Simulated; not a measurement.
Born–Oppenheimer molecular dynamics of CH6BFS (10 atoms, charge 0, multiplicity 1). It starts at the highest image of a converged band, a first-order saddle point between two minima.

Theory: RKS PBE-D4/6-31G*.

```yaml
ensemble: NVE (velocity Verlet)
time_step: 0.5 fs
steps_asked: 200
starting_velocities_drawn_for: 300 K
seed: 2173
```

Frames 0.5 fs apart, positions in Å, forces in eV/Å.

Velocities at 20 fs (Å/ps):

```
B 2.55 11.34 -4.34
H -6.18 -13.19 23.02
F -0.87 -1.58 0.47
C -0.34 -4.99 3.12
H 8.90 -5.17 -19.60
H -3.84 24.18 -7.55
H -0.07 -1.22 13.90
S 0.72 0.11 0.11
H -23.04 -3.05 -8.25
H -5.81 -37.30 -4.33
```

```xyz
10
Properties=species:S:1:pos:R:3:forces:R:3 time_fs=20 energy_less_start_eV=-0.017 T=317
B -0.077 0.336 0.154 1.69 0.65 0.00
H -0.410 -0.351 1.455 -0.12 -0.72 0.05
F 1.204 -0.178 -0.096 -1.44 0.65 0.34
C -1.305 0.008 -0.768 1.09 0.24 0.68
H -1.444 -1.049 -0.918 0.23 -0.91 -0.53
H -2.214 0.319 -0.297 -1.03 0.83 0.14
H -1.071 0.553 -1.692 -0.46 -0.06 -0.29
S -0.089 2.279 0.893 -0.22 -0.52 -0.82
H 1.229 2.324 1.174 0.29 -0.09 0.09
H -0.298 0.446 1.603 -0.03 -0.05 0.36
10
Properties=species:S:1:pos:R:3:forces:R:3 time_fs=20.5 energy_less_start_eV=-0.044 T=344
B -0.075 0.342 0.152 1.68 0.66 -0.06
H -0.414 -0.358 1.466 -0.13 -0.88 0.01
F 1.204 -0.179 -0.096 -1.47 0.67 0.35
C -1.305 0.005 -0.767 0.95 0.24 0.79
H -1.439 -1.052 -0.929 0.19 -0.81 -0.46
H -2.217 0.332 -0.301 -0.87 0.69 0.08
H -1.071 0.552 -1.685 -0.41 0.00 -0.41
S -0.089 2.279 0.894 -0.53 -0.57 -0.93
H 1.218 2.322 1.170 0.61 -0.08 0.15
H -0.301 0.427 1.601 -0.02 0.08 0.47
10
Properties=species:S:1:pos:R:3:forces:R:3 time_fs=21 energy_less_start_eV=-0.072 T=370
B -0.073 0.348 0.150 1.65 0.66 -0.11
H -0.417 -0.368 1.478 -0.15 -1.00 -0.02
F 1.203 -0.180 -0.096 -1.47 0.69 0.36
C -1.305 0.003 -0.765 0.73 0.21 0.89
H -1.434 -1.058 -0.940 0.15 -0.62 -0.37
H -2.223 0.346 -0.304 -0.63 0.50 -0.02
H -1.073 0.552 -1.680 -0.36 0.05 -0.50
S -0.088 2.279 0.893 -0.82 -0.62 -1.02
H 1.208 2.321 1.166 0.91 -0.07 0.22
H -0.304 0.408 1.601 -0.01 0.20 0.56
10
Properties=species:S:1:pos:R:3:forces:R:3 time_fs=21.5 energy_less_start_eV=-0.099 T=397
B -0.071 0.354 0.147 1.60 0.65 -0.16
H -0.421 -0.380 1.490 -0.15 -1.06 -0.03
F 1.202 -0.180 -0.096 -1.47 0.70 0.37
C -1.305 0.001 -0.763 0.46 0.17 0.97
H -1.429 -1.065 -0.953 0.12 -0.38 -0.26
H -2.229 0.362 -0.308 -0.35 0.29 -0.12
H -1.075 0.551 -1.675 -0.31 0.09 -0.57
S -0.088 2.279 0.893 -1.06 -0.67 -1.09
H 1.201 2.319 1.163 1.16 -0.05 0.27
H -0.307 0.390 1.601 -0.01 0.26 0.63
10
Properties=species:S:1:pos:R:3:forces:R:3 time_fs=22 energy_less_start_eV=-0.126 T=423
B -0.069 0.360 0.145 1.53 0.63 -0.20
H -0.425 -0.394 1.501 -0.14 -1.04 -0.03
F 1.201 -0.181 -0.095 -1.45 0.72 0.37
C -1.304 -0.002 -0.761 0.20 0.15 0.99
H -1.423 -1.073 -0.966 0.09 -0.11 -0.14
H -2.237 0.379 -0.311 -0.06 0.06 -0.23
H -1.079 0.551 -1.673 -0.26 0.11 -0.60
S -0.088 2.279 0.893 -1.21 -0.72 -1.13
H 1.196 2.317 1.161 1.32 -0.04 0.30
H -0.310 0.373 1.604 -0.02 0.25 0.67
10
Properties=species:S:1:pos:R:3:forces:R:3 time_fs=22.5 energy_less_start_eV=-0.153 T=449
B -0.066 0.366 0.143 1.44 0.61 -0.23
H -0.430 -0.411 1.512 -0.12 -0.93 -0.01
F 1.200 -0.181 -0.095 -1.42 0.73 0.36
C -1.304 -0.004 -0.759 -0.04 0.14 0.95
H -1.417 -1.081 -0.979 0.06 0.16 -0.01
H -2.245 0.396 -0.316 0.21 -0.16 -0.32
H -1.082 0.551 -1.671 -0.22 0.10 -0.59
S -0.088 2.279 0.893 -1.26 -0.78 -1.15
H 1.194 2.314 1.159 1.39 -0.03 0.32
H -0.313 0.356 1.607 -0.04 0.16 0.69
10
Properties=species:S:1:pos:R:3:forces:R:3 time_fs=23 energy_less_start_eV=-0.181 T=476
B -0.062 0.373 0.141 1.33 0.58 -0.26
H -0.435 -0.430 1.524 -0.09 -0.75 0.01
F 1.198 -0.182 -0.094 -1.38 0.74 0.36
C -1.303 -0.006 -0.756 -0.24 0.17 0.85
H -1.410 -1.089 -0.992 0.03 0.41 0.12
H -2.252 0.412 -0.321 0.45 -0.38 -0.38
H -1.087 0.551 -1.671 -0.19 0.08 -0.55
S -0.088 2.278 0.892 -1.20 -0.83 -1.15
H 1.196 2.312 1.158 1.34 -0.03 0.31
H -0.316 0.340 1.613 -0.07 0.01 0.69
10
Properties=species:S:1:pos:R:3:forces:R:3 time_fs=23.5 energy_less_start_eV=-0.209 T=503
B -0.059 0.379 0.138 1.22 0.55 -0.29
H -0.440 -0.452 1.535 -0.05 -0.53 0.05
F 1.196 -0.182 -0.094 -1.32 0.75 0.35
C -1.303 -0.009 -0.753 -0.38 0.23 0.69
H -1.404 -1.096 -1.005 -0.01 0.62 0.24
H -2.258 0.427 -0.327 0.64 -0.57 -0.42
H -1.091 0.551 -1.672 -0.16 0.03 -0.46
S -0.088 2.278 0.892 -1.03 -0.88 -1.11
H 1.201 2.310 1.158 1.19 -0.02 0.28
H -0.320 0.323 1.620 -0.10 -0.18 0.67
10
Properties=species:S:1:pos:R:3:forces:R:3 time_fs=24 energy_less_start_eV=-0.236 T=529
B -0.055 0.386 0.136 1.09 0.52 -0.32
H -0.445 -0.474 1.547 -0.02 -0.29 0.08
F 1.195 -0.182 -0.093 -1.26 0.75 0.34
C -1.303 -0.011 -0.750 -0.45 0.32 0.49
H -1.398 -1.102 -1.018 -0.04 0.79 0.36
H -2.263 0.442 -0.334 0.78 -0.73 -0.42
H -1.096 0.551 -1.674 -0.13 -0.03 -0.35
S -0.088 2.278 0.891 -0.78 -0.92 -1.06
H 1.209 2.307 1.158 0.95 -0.02 0.23
H -0.323 0.306 1.629 -0.14 -0.39 0.65
10
Properties=species:S:1:pos:R:3:forces:R:3 time_fs=24.5 energy_less_start_eV=-0.262 T=554
B -0.051 0.393 0.133 0.94 0.50 -0.36
H -0.451 -0.497 1.558 0.02 -0.06 0.12
F 1.193 -0.182 -0.092 -1.19 0.75 0.33
C -1.303 -0.013 -0.748 -0.47 0.45 0.27
H -1.392 -1.105 -1.029 -0.08 0.90 0.46
H -2.265 0.454 -0.342 0.86 -0.86 -0.40
H -1.102 0.552 -1.677 -0.10 -0.10 -0.22
S -0.088 2.277 0.891 -0.47 -0.97 -0.99
H 1.219 2.305 1.159 0.65 -0.01 0.18
H -0.327 0.288 1.639 -0.17 -0.59 0.62
10
Properties=species:S:1:pos:R:3:forces:R:3 time_fs=25 energy_less_start_eV=-0.288 T=580
B -0.047 0.400 0.131 0.79 0.48 -0.40
H -0.456 -0.520 1.570 0.05 0.13 0.16
F 1.191 -0.182 -0.092 -1.11 0.75 0.33
C -1.302 -0.015 -0.745 -0.43 0.59 0.03
H -1.386 -1.107 -1.040 -0.11 0.95 0.54
H -2.266 0.464 -0.351 0.87 -0.96 -0.35
H -1.107 0.552 -1.681 -0.07 -0.16 -0.09
S -0.089 2.277 0.890 -0.13 -1.02 -0.92
H 1.230 2.302 1.160 0.33 -0.01 0.11
H -0.331 0.269 1.651 -0.20 -0.76 0.59
10
Properties=species:S:1:pos:R:3:forces:R:3 time_fs=25.5 energy_less_start_eV=-0.316 T=606
B -0.042 0.407 0.128 0.63 0.48 -0.45
H -0.461 -0.542 1.583 0.07 0.27 0.20
F 1.188 -0.182 -0.091 -1.03 0.74 0.32
C -1.302 -0.017 -0.742 -0.33 0.75 -0.20
H -1.380 -1.106 -1.049 -0.14 0.94 0.60
H -2.264 0.472 -0.361 0.83 -1.01 -0.28
H -1.113 0.552 -1.685 -0.03 -0.22 0.04
S -0.089 2.276 0.889 0.21 -1.06 -0.84
H 1.243 2.300 1.162 0.01 0.00 0.05
H -0.336 0.248 1.664 -0.22 -0.88 0.56
```

Of the whole run (100 fs, mean temperature of the second half 1205 K): The conserved energy stayed within 0.18 meV per atom of its start (net change 0.1 meV per atom), so the integration is sound. The kinetic energy rose, since the run started high on the potential surface and went downhill. It ends in pieces (CH4BFS + H2), so much of that is their flight and rotation, not heat. A run of 0.1 ps of so small a system gives no equilibrium averages. The orbitals stay closed-shell, which can raise the energy where a bond breaks towards radicals; this wasn't checked here.

Run time: 6 min on 1 thread of Intel(R) Xeon(R) Platinum 8124M CPU @ 3.00GHz (Skylake/Cascade Lake) (shared host), peak memory 0.13 GiB.
